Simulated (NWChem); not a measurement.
System meant: CH6AsBO; SMILES B(OC)[AsH2]

The following NWChem deck was run.

```
start job
memory heap 200 mb stack 900 mb global 1100 mb
geometry units angstroms noautosym nocenter noautoz
  B      0.546300    -0.655041    -0.051824
  As    -0.052893     1.287141     0.036563
  H     -1.263716     1.128589    -0.868896
  H      0.875865     1.750245    -1.075183
  H      1.731211    -0.931129    -0.050216
  O     -0.374964    -1.626169    -0.001346
  C     -0.054986    -2.996697     0.049793
  H     -0.472404    -3.431546     0.970624
  H     -0.511616    -3.506668    -0.811880
  H      1.035155    -3.158634     0.033101
end
basis spherical
  B library def2-svp
  As library def2-svp
  H library def2-svp
  O library def2-svp
  C library def2-svp
end
dft
  xc m06-2x
  iterations 150
end
property
  shielding
end
task dft property
```

End of the output:

```
 Vector   32  Occ=0.000000D+00  E= 9.601782D-02
              MO Center= -2.0D-01,  4.5D-01, -5.2D-01, r^2= 6.5D+00
   Bfn.  Coefficient  Atom+Function         Bfn.  Coefficient  Atom+Function
  ----- ------------  ---------------      ----- ------------  ---------------
    19      1.197216   2 As s                48     -1.179447   3 H  s
    31     -1.042253   2 As pz               78      0.905618   7 C  s
    53     -0.780971   4 H  s                 3     -0.617167   1 B  s
    96     -0.552090   9 H  s                29     -0.430644   2 As px
    91     -0.378633   8 H  s                 2      0.350733   1 B  s

 center of mass
 --------------
 x =  -0.05041016 y =   0.29989533 z =   0.01462105

 moments of inertia (a.u.)
 ------------------
        1139.680754048483          -6.525781036856           1.412829813493
          -6.525781036856          58.431690584593           5.120345357653
           1.412829813493           5.120345357653        1171.717178539160

     Multipole analysis of the density
     ---------------------------------

     L   x y z        total         alpha         beta         nuclear
     -   - - -        -----         -----         ----         -------
     0   0 0 0     -0.000000    -29.000000    -29.000000     58.000000

     1   1 0 0      0.169204      0.981373      0.981373     -1.793543
     1   0 1 0     -1.000659     -0.558695     -0.558695      0.116730
     1   0 0 1     -0.166852      0.452312      0.452312     -1.071477

     2   2 0 0    -28.959379    -31.701393    -31.701393     34.443407
     2   1 1 0     -0.158228     -0.920166     -0.920166      1.682104
     2   1 0 1      0.091982      0.326801      0.326801     -0.561621
     2   0 2 0    -24.419234   -317.727345   -317.727345    611.035456
     2   0 1 1     -1.145427      3.996479      3.996479     -9.138385
     2   0 0 2    -28.452437    -20.633264    -20.633264     12.814091

          -----------------------------------------
          Chemical Shielding Tensors (GIAO, in ppm)
          -----------------------------------------

 ------------------------------------------------------------------------
  xm06: d2 not coded                    0
 ------------------------------------------------------------------------
 ------------------------------------------------------------------------
  current input line :
    29: task dft property
 ------------------------------------------------------------------------
 ------------------------------------------------------------------------
 This error has not yet been assigned to a category
 ------------------------------------------------------------------------
 For more information see the NWChem manual at https://nwchemgit.github.io

0: xm06: d2 not coded:Received an Error in Communication
```

### Question
Find the fault in this run and fix the input.

### Answer
The run crashed. Cause: this functional's second derivatives, which shieldings need, aren't coded here; the fix takes a hybrid GGA instead. This input runs:
```
start job
memory heap 200 mb stack 900 mb global 1100 mb
geometry units angstroms noautosym nocenter noautoz
  B      0.546300    -0.655041    -0.051824
  As    -0.052893     1.287141     0.036563
  H     -1.263716     1.128589    -0.868896
  H      0.875865     1.750245    -1.075183
  H      1.731211    -0.931129    -0.050216
  O     -0.374964    -1.626169    -0.001346
  C     -0.054986    -2.996697     0.049793
  H     -0.472404    -3.431546     0.970624
  H     -0.511616    -3.506668    -0.811880
  H      1.035155    -3.158634     0.033101
end
basis spherical
  * library def2-svp
end
dft
  xc pbe0
  iterations 150
end
property
  shielding
end
task dft property
```
It converges to -2376.86720 Ha (PBE0/def2-SVP, GIAO).
